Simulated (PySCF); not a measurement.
These 4 structures share the formula C8H9F3. Level of theory: PySCF 2.14.0, PBE0-D3(BJ)/def2-SVP geometry optimisation, gas phase. One conformer each; no zero-point energy, no entropy. No frequencies were run at this level. Point groups hold within 0.08 Å.

Problem. Rank from lowest to highest electronic energy at this level (kJ/mol).
A. `[F:1][C:2]([F:3])=[C:4]([F:5])[C@@H:6]1[CH2:7][C@@H:8]2[CH2:9][CH2:10][C@H:11]12` with C2–C4–C6–C7 -142°
B. `[CH2:1]=[C:2](/[CH:3]=[CH:4]\[CH3:5])[C:6](=[CH2:7])[C:8]([F:9])([F:10])[F:11]` with C1–C2–C3–C4 -137°, C1–C2–C6–C7 -146°
C. `[CH2:1]=[CH:2][C@@H:3]1[CH2:4][C:5](=[CH2:6])[C@@H:7]1[C:8]([F:9])([F:10])[F:11]` with C1–C2–C3–C4 -125°, C2–C3–C4–C5 -138°, C3–C4–C5–C6 -162°, C4–C5–C7–C8 106°, C2–C3–C7–C5 136°
D. `[CH2:1]=[CH:2][C@@H:3]1[CH2:4][C:5](=[CH2:6])[C@H:7]1[C:8]([F:9])([F:10])[F:11]` with C1–C2–C3–C4 -128°, C2–C3–C4–C5 -135°, C3–C4–C5–C6 -159°, C4–C5–C7–C8 -135°, C2–C3–C7–C5 136°

Solution. D (0.0), B (4.7), C (5.7), A (99.8).

Neighbours about 10 kJ/mol apart or less (C=C[C@@H]1CC(=C)[C@H]1C(F)(F)F and C=C(/C=C\C)C(=C)C(F)(F)F; C=C(/C=C\C)C(=C)C(F)(F)F and C=C[C@@H]1CC(=C)[C@@H]1C(F)(F)F) can change places with a better method, another conformer or zero-point energy. C=C[C@@H]1CC(=C)[C@H]1C(F)(F)F and C=C[C@@H]1CC(=C)[C@@H]1C(F)(F)F are stereoisomers, 5.7 kJ/mol apart in the conformers taken.

| SMILES | E (Eh) | E rel (kJ/mol) | dipole (D) | point group | A, B, C (MHz) |
| --- | --- | --- | --- | --- | --- |
| C=C[C@@H]1CC(=C)[C@H]1C(F)(F)F | -608.65943 | 0.0 | 2.24 | C1 | 1401, 975.0, 661.4 |
| C=C(/C=C\C)C(=C)C(F)(F)F | -608.65763 | 4.7 | 2.24 | C1 | 1712, 814.5, 700.3 |
| C=C[C@@H]1CC(=C)[C@@H]1C(F)(F)F | -608.65728 | 5.7 | 2.11 | C1 | 1406, 1056, 706.8 |
| FC(F)=C(F)[C@@H]1C[C@@H]2CC[C@@H]21 | -608.62143 | 99.8 | 1.79 | C1 | 2330, 673.3, 627.3 |

Problem. How do the relative energies change in single points at PBE0/pcSseg-1 (no added dispersion term) on the same geometries?

Solution. 
```csv
SMILES,PBE0-D3(BJ)/def2-SVP (kJ/mol),PBE0/pcSseg-1 (kJ/mol),shift
C=C[C@@H]1CC(=C)[C@H]1C(F)(F)F,0.0,0.0,0.0
C=C(/C=C\C)C(=C)C(F)(F)F,4.7,3.7,-1.0
C=C[C@@H]1CC(=C)[C@@H]1C(F)(F)F,5.7,6.9,+1.2
FC(F)=C(F)[C@@H]1C[C@@H]2CC[C@@H]21,99.8,110.2,+10.4
```

Each column counts from its own lowest isomer. The order is unchanged; the largest shift is 10.4 kJ/mol.

Wall-clock times with 20 atoms in the input: PBE0/pcSseg-1 NMR shielding (4 runs), 15 to 66 s each; PBE0-D3(BJ)/def2-SVP geometry optimisation (4 runs), 64 s to 7.1 min each. They ran on 2 threads of AMD EPYC 9R45 or Intel Xeon Platinum 8259CL. The times give a sense of scale, and aren't a controlled comparison. The hosts were shared, so the times are rough.
